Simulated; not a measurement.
Reactions of `FC(F)(F)O[SiH](Cl)Cl`.

Program: an electronic-structure code. Geometries: PBE0-D4/def2-TZVP. ΔE: electronic, gas phase. CBS: MP2 limit from def2 TZ/QZ plus the TZ coupled-cluster correction, frozen cores. This one scheme is used for every species. Open shells (•) are unrestricted, without spin–orbit coupling. For Ge outer-core shells are correlated without core-valence functions, which leaves a few kJ/mol of doubt a bond. Scalar relativity is left out up to krypton. One conformer a species, not always the lowest. Close contacts that the SMILES don't draw, and that count in the energies: F···Al 2.03 Å in `[F][Al]([F])[O]CC(F)(F)F`.

Task: Order these by ΔE at CCSD(T)/CBS, lowest first. (An estimate is asked.)
A. `FC(F)(F)O[SiH](Cl)Cl` → `Cl[Si]Cl` + `OC(F)(F)F`
B. `FC(F)(F)O[SiH](Cl)Cl` → `F[C](F)F`• + `[O][SiH](Cl)Cl`•
C. `FC(F)(F)O[SiH](Cl)Cl` + `C[O][Al]([F])[F]` → `[F][Al]([F])[O]CC(F)(F)F` + `O[SiH](Cl)Cl`
D. `FC(F)(F)O[SiH](Cl)Cl` + `[NH2][GeH2][Cl]` → `[Cl][GeH2][NH][SiH](Cl)Cl` + `OC(F)(F)F`
E. `FC(F)(F)O[SiH](Cl)Cl` + `S[SiH2]Cl` → `Cl[SiH2]S[SiH](Cl)Cl` + `OC(F)(F)F`
F. `FC(F)(F)O[SiH](Cl)Cl` + H₂O → `O[SiH](Cl)Cl` + `OC(F)(F)F`
G. `FC(F)(F)O[SiH](Cl)Cl` + `O[SiH2]O` → `O[SiH2]O[SiH](Cl)Cl` + `OC(F)(F)F`
H. `FC(F)(F)O[SiH](Cl)Cl` + `C=CCS` → `C=CCSC(F)(F)F` + `O[SiH](Cl)Cl`

Result: C (-51.2 kJ/mol), G (-36.9 kJ/mol), F (-16.1 kJ/mol), H (+1.6 kJ/mol), D (+16.7 kJ/mol), E (+26.8 kJ/mol), A (+238.2 kJ/mol), B (+503.8 kJ/mol).

Largest T1 diagnostic: 0.014, for `F[C](F)F`•.

Wall-clock times of runs on species here (3 to 13 atoms): PBE0-D4/def2-TZVP relaxation (17 runs), 0.8 to 97 s each on 2 to 4 threads, plus one NVIDIA H100 GPU for 6 of the runs; PBE0-D4/def2-TZVP vibrational analysis (10 runs), 0.8 s to 2 min each on 2 to 4 threads. They ran on AMD EPYC 7R13 or Arm Neoverse V1 (where recorded). Some hosts and some GPUs were shared, so the times are rough. The program was a development build.
